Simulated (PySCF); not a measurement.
A side-by-side comparison of computed properties.

First species: C8H9 (charge +1).
SMILES: `C[CH+]c1ccccc1`

Second species: C6H11 (charge +1).
Cartesian coordinates in Å at the PBE0-D3(BJ)/def2-SVP level; atoms count from 1:
```
atom  x, y, z in Å
C1    -1.017   -1.153   -0.490
C2    -0.647    0.177    0.022
C3    -1.738    1.106    0.357
C4     0.682    0.588    0.214
C5     1.767   -0.456    0.667
C6     1.819   -0.003   -0.699
H7    -1.860   -1.563    0.091
H8    -1.422   -1.006   -1.510
H9    -0.201   -1.883   -0.539
H10   -1.435    2.160    0.321
H11   -2.014    0.885    1.410
H12   -2.644    0.927   -0.239
H13    0.841    1.611    0.562
H14    2.442   -0.023    1.410
H15    1.396   -1.457    0.901
H16    1.486   -0.658   -1.507
H17    2.533    0.773   -0.989
```

Levels: CAM-B3LYP/def2-SVPD for HOMO energy, LUMO energy, HOMO–LUMO gap, static isotropic polarisability and electronic spatial extent ⟨r²⟩ about the centre of nuclear charge; TDDFT CAM-B3LYP/def2-SVPD for lowest singlet excitation; TDA CAM-B3LYP/def2-SVPD for lowest triplet excitation (Tamm–Dancoff); ΔSCF CAM-B3LYP/def2-SVPD for vertical ionisation energy and vertical electron affinity; PBE0-D3(BJ)/def2-SVP for rotational constant A and rotational constant C. Geometries: PBE0-D3(BJ)/def2-SVP. Each structure is a single optimised conformer of the isolated species, non-relativistic unless stated. Electronic properties by PySCF.

Dipoles, sizes and rotational constants follow the conformer. The torsions of the flexible species, by atom-mapped SMILES:
- `[CH3:1][CH+:2][c:3]1[cH:4][cH:5][cH:6][cH:7][cH:8]1`: C1–C2–C3–C4 0°
- `[CH3:1][C+:2]([CH3:3])[CH:4]1[CH2:5][CH2:6]1`: C1–C2–C4–C5 -34°

Problem. Which of the two has the higher T1 energy, and by how much?

Solution. The second: 4.08 eV against 2.44 eV, a difference of 1.64 eV.

Problem. Which of the two has the higher ⟨r²⟩, and by how much?

Solution. The first: 1003 bohr² against 637 bohr², a difference of 366 bohr².

Problem. Which of the two has the higher static isotropic polarisability, and by how much?

Solution. The first: 95.1 au against 68.4 au, a difference of 26.7 au.

Problem. Which has the higher rotational constant C?

Solution. The second: 2.163 GHz against 1.160 GHz, a difference of 1.003 GHz.

Problem. Which has the higher LUMO energy?

Solution. The second: -6.50 eV against -7.31 eV, a difference of 0.81 eV.

Problem. Which of the two has the higher S1 energy, and by how much?

Solution. The second: 5.67 eV against 3.46 eV, a difference of 2.21 eV.

Problem. Which of the two has the higher vertical electron affinity, and by how much?

Solution. The first: 6.74 eV against 5.89 eV, a difference of 0.85 eV.

Problem. Which of the two has the higher HOMO energy, and by how much?

Solution. The first: -13.69 eV against -15.32 eV, a difference of 1.63 eV.

On the first: −ε(LUMO) is 7.31 eV against a ΔSCF electron affinity of 6.74 eV. No computed singlet falls in the visible range (750 to 380 nm, 1.65 to 3.26 eV); S1 lies 0.20 eV above its blue end.

On the second: The ΔSCF ionisation energy exceeds −ε(HOMO) by 0.75 eV with CAM-B3LYP. The 10 singlets span 5.67 to 9.53 eV, and their oscillator strengths add up to 0.61.

Wall-clock times with 17 atoms in the input: PBE0-D3(BJ)/def2-SVP geometry optimisation (2 runs), 65 to 79 s each; TDDFT CAM-B3LYP/def2-SVPD (2 runs), 98 s to 3.2 min each. They ran on one thread (processor not recorded). The times give a sense of scale, and aren't a controlled comparison.
